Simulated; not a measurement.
Two isomers of C2H6AlO: A = `[CH2][Al]([CH3])[OH]`•, B = `C[O][Al][CH3]`•.

Computed with an electronic-structure code on PBE0-D4/def2-TZVP structures; ΔE is electronic, products minus reactants. CCSD(T)/CBS adds triple-zeta CCSD(T) − MP2 to the extrapolated MP2 energy (def2 sets, frozen cores). Functionals use def2-TZVPP. Open shells (•) are unrestricted, without spin–orbit coupling. One conformer a species, not always the lowest.

(1) Which isomer does CCSD(T)/CBS put lower? Give the gap. (Best estimate.)

(2) Give E(B) − E(A) in kJ/mol with LDA (SPW92), ωB97M-V, PBE-D4, CCSD/def2-TZVPP, MP2/def2-TZVPP, BLYP-D4, B2PLYP. (Estimate.)

(3) Does the order hold for the free energy at 298.15 K (harmonic terms from PBE0-D4)? (Estimate.)

Largest T1 diagnostic: 0.014.

Answers

(1) The calculation gave: A, by 42.2 kJ/mol.

(2) The calculation gave: LDA (SPW92) -2.0, ωB97M-V 42.8, PBE-D4 16.9, CCSD/def2-TZVPP 42.8, MP2/def2-TZVPP 32.5, BLYP-D4 24.0, B2PLYP 35.3. The order is the other way round with LDA (SPW92).

(3) The program gave: Yes: G(B) − G(A) = +53.3 kJ/mol, for one conformer each. Modes under 60 cm⁻¹, often nearly free rotors, make the harmonic entropy too high.

Leaving LDA and LC-ωPBE aside and taking each functional with its dispersion term where it has one, the values, not all of them listed here, spread over 26.6 kJ/mol, from revPBE-D4 to ωB97M-V. LDA lies −20.5 kJ/mol from PBE without D4. In def2-TZVPP, CCSD(T) changes the Hartree–Fock value by −12.8 kJ/mol (the triples alone add −4.0 kJ/mol) and MP2 changes it by −19.0 kJ/mol.

Wall times of runs on species here (10 atoms): revPBE-D4/def2-TZVPP single point (2 runs), 2.5 to 2.8 s each; PBE-D4/def2-TZVPP single point (2 runs), 2.8 to 3.1 s each; PBE0-D4/def2-TZVPP single point (2 runs), 3.3 to 4.8 s each; wB97M-V/def2-TZVPP single point (2 runs), 12 s each; PBE0-D4/def2-TZVP vibrational analysis (2 runs), 97 s to 1.7 min each; CCSD(T)/def2-TZVPP single point (2 runs), 3.5 to 3.7 min each. They ran on 4 threads (processor not recorded). The program was a development build.
